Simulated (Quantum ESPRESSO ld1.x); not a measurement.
The numbers below are computed, except where a source is named.
The curium ion Cm2+, 94 electrons, occupied as [Rn] 5f8 (the NIST ground configuration). Level of theory: Dirac Kohn-Sham, revPBE, spin-unpolarised, spherical densities, point nucleus; open shells are shared between the two j in proportion to 2j + 1 (ld1.x of Quantum ESPRESSO 7.5).

Unscreened Slater integrals over Kohn-Sham orbitals (hartree). Large and small components are both included.

\begin{tabular}{lr}
integral & value \\ \hline
F0(5f7/2,5f7/2) & 0.70911 \\
F2(5f7/2,5f7/2) & 0.34402 \\
F4(5f7/2,5f7/2) & 0.22193 \\
F6(5f7/2,5f7/2) & 0.16199 \\
F0(5f7/2,5f5/2) & 0.72087 \\
F2(5f7/2,5f5/2) & 0.35034 \\
F4(5f7/2,5f5/2) & 0.22624 \\
G2(5f7/2,5f5/2) & 0.34987 \\
G4(5f7/2,5f5/2) & 0.22600 \\
G6(5f7/2,5f5/2) & 0.16506 \\
F0(5f7/2,6p3/2) & 0.56928 \\
F2(5f7/2,6p3/2) & 0.25036 \\
G2(5f7/2,6p3/2) & 0.16996 \\
G4(5f7/2,6p3/2) & 0.12373 \\
F0(5f7/2,6p1/2) & 0.63267 \\
G4(5f7/2,6p1/2) & 0.16332 \\
F0(5f7/2,6s1/2) & 0.67674 \\
G3(5f7/2,6s1/2) & 0.21881 \\
F0(5f5/2,5f5/2) & 0.73315 \\
F2(5f5/2,5f5/2) & 0.35726 \\
F4(5f5/2,5f5/2) & 0.23102 \\
F0(5f5/2,6p3/2) & 0.57488 \\
F2(5f5/2,6p3/2) & 0.24877 \\
G2(5f5/2,6p3/2) & 0.16351 \\
G4(5f5/2,6p3/2) & 0.11987 \\
F0(5f5/2,6p1/2) & 0.64037 \\
G2(5f5/2,6p1/2) & 0.22406 \\
F0(5f5/2,6s1/2) & 0.68613 \\
G3(5f5/2,6s1/2) & 0.21719 \\
F0(6p3/2,6p3/2) & 0.50792 \\
F2(6p3/2,6p3/2) & 0.27741 \\
F0(6p3/2,6p1/2) & 0.54382 \\
G2(6p3/2,6p1/2) & 0.27604 \\
F0(6p3/2,6s1/2) & 0.56577 \\
G1(6p3/2,6s1/2) & 0.32645 \\
F0(6p1/2,6p1/2) & 0.59240 \\
F0(6p1/2,6s1/2) & 0.62344 \\
G1(6p1/2,6s1/2) & 0.42791 \\
F0(6s1/2,6s1/2) & 0.66137 \\
\end{tabular}

The calculation behind this took 2.1 s of wall time on one thread (processor not recorded).
